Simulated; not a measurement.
Results of a calculation; reference values are marked as such.
Task: Po20+, 64 electrons, occupied as [Kr] 4d10 4f14 5s2 5p2. Level of theory: Dirac Kohn-Sham, relativistic LDA (MacDonald-Vosko exchange, VWN5 correlation), spin-unpolarised, spherical densities, finite nucleus; open shells fill j = l - 1/2 first; Fermi nuclear charge, rms radius 5.5628 fm (a radial shooting solver on a logarithmic mesh with Libxc functionals).

Spin-orbit splittings of the eigenvalues, e(l+1/2) - e(l-1/2), with zeta = 2 splitting/(2l+1) and mean radii in bohr:

shell  occ.  splitting (eV)  zeta (eV)  <r> j=l-1/2  <r> j=l+1/2
2p        6            2422       1615      0.05313      0.06224
3p        6           545.7      363.8       0.1591       0.1756
3d       10               ?          ?       0.1521       0.1571
4p        6           137.3      91.50       0.3695       0.4034
4d       10           26.05      10.42       0.4038       0.4142
4f       14           6.325      1.807       0.4120       0.4171
5p        2           36.58      24.38       0.7753       0.8294

Estimate the 3d splitting.

Result: 116.2 eV (zeta = 46.47 eV).

The calculation behind this took 0.14 s (wall time) on one thread (processor not recorded).
